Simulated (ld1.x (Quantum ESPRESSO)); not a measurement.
# Pa TM: all-electron and pseudo phase curves

ld1.x (Quantum ESPRESSO) 7.5 input, shortened:

```
&input
   title='Pa', zed=91., rel=2, dft='PBE', iswitch=3,
   config='[Rn] 5f2 6d1 7s0.5 7p0', rel_dist='average'
 /
 &inputp
   pseudotype=2, tm=.true., lloc=0,
   nlcc=.true., new_core_ps=.true., rcore=1.35
 /
4
6P  2  1   6.00   0.00  2.70  2.70  0.0
6D  3  2   1.00   0.00  3.60  3.60  0.0
5F  4  3   2.00   0.00  1.45  1.45  0.0
6S  1  0   2.00   0.00  2.05  2.05  0.0
 &test
   configts(1)='5f2 6s2 6p6 6d1 7s0.5 7p0'
 /
```

Open shells are filled in proportion to 2j + 1 (rel_dist='average').

Occupied shells without a wave of their own: 7s. They enter only through the test configuration that unscreens the potential, and ld1.x also counts them in the model core charge.

The phase is arctan(r·u′/u) with u = r·R(r), unwrapped; energies in Ry, scanned from -6 to 5 Ry. A pole is an energy at which the radial function vanishes at the test radius. The pseudo phase is shifted by a multiple of π to meet the all-electron one at the reference energy, and phase errors are pseudo minus all-electron; the curves can meet again beyond the range given. Levels narrower than the energy grid can be missing from the lists of poles. n/a: not evaluated, since a narrow level or a reset projector energy made the automatic matching unsafe.

```
channel  radius (bohr)  reference energy (Ry)  poles, all-electron  poles, pseudo  unbroken range about the reference energy with phases within 0.05 rad  phase error 1 Ry above the reference energy (rad)
      s           3.89                  -4.02    -4.01, 0.05, 4.49    -0.05, 3.34                                                                    n/a                                                n/a
   p1/2           3.89                  -2.78          -2.76, 0.75    -2.64, 0.79                                       not even at the reference energy                                             -3.129
   p3/2           3.89                  -2.17          -2.13, 1.24    -2.01, 1.14                                       not even at the reference energy                                             -3.118
   d3/2           3.89                  -0.82          -0.52, 2.74    -0.41, 2.62                                       not even at the reference energy                                             +0.041
   d5/2           3.89                  -0.78          -0.43, 2.88    -0.32, 2.69                                       not even at the reference energy                                             +0.037
   f5/2           3.89                  -0.87          -0.84, 1.56    -0.72, 1.65                                       not even at the reference energy                                             -2.957
   f7/2           3.89                  -0.82          -0.78, 1.60    -0.67, 1.68                                       not even at the reference energy                                             -2.930
```

A Bessel basis up to 400 Ry misses an occupied level by 0.74 Ry, so cutoffs and ghosts were not judged. The potential misses its own reference levels by up to 1.6 eV, so it is not fit for use. ld1.x takes every shell without a wave as core, so the model core holds the 7s electrons as well and exchange and correlation see them twice. This cancels in the reference configuration, but the file is broken for other ones, and its errors say nothing about a proper core correction.

Phases in the d5/2 channel:

| E (Ry) | all-electron | pseudo |
| --- | --- | --- |
| -6.00 | 1.459 | 1.459 |
| -5.48 | 1.452 | 1.454 |
| -4.96 | 1.445 | 1.446 |
| -4.44 | 1.437 | 1.438 |
| -3.92 | 1.426 | 1.428 |
| -3.40 | 1.412 | 1.414 |
| -2.88 | 1.393 | 1.396 |
| -2.36 | 1.363 | 1.369 |
| -1.84 | 1.310 | 1.322 |
| -1.32 | 1.160 | 1.206 |
| -0.80 | -0.915 | -0.080 |
| -0.28 | -1.645 | -1.593 |
| 0.24 | -1.831 | -1.793 |
| 0.76 | -2.300 | -2.188 |
| 1.28 | -4.127 | -4.078 |
| 1.80 | -4.532 | -4.540 |
| 2.32 | -4.646 | -4.661 |
| 2.84 | -4.708 | -4.731 |
| 3.36 | -4.758 | -4.795 |
| 3.88 | -4.812 | -4.897 |
| 4.40 | -4.901 | -5.313 |
| 4.92 | -5.182 | -7.409 |

Run time: the calculation behind this took 14 s (wall time) on one thread (processor not recorded).
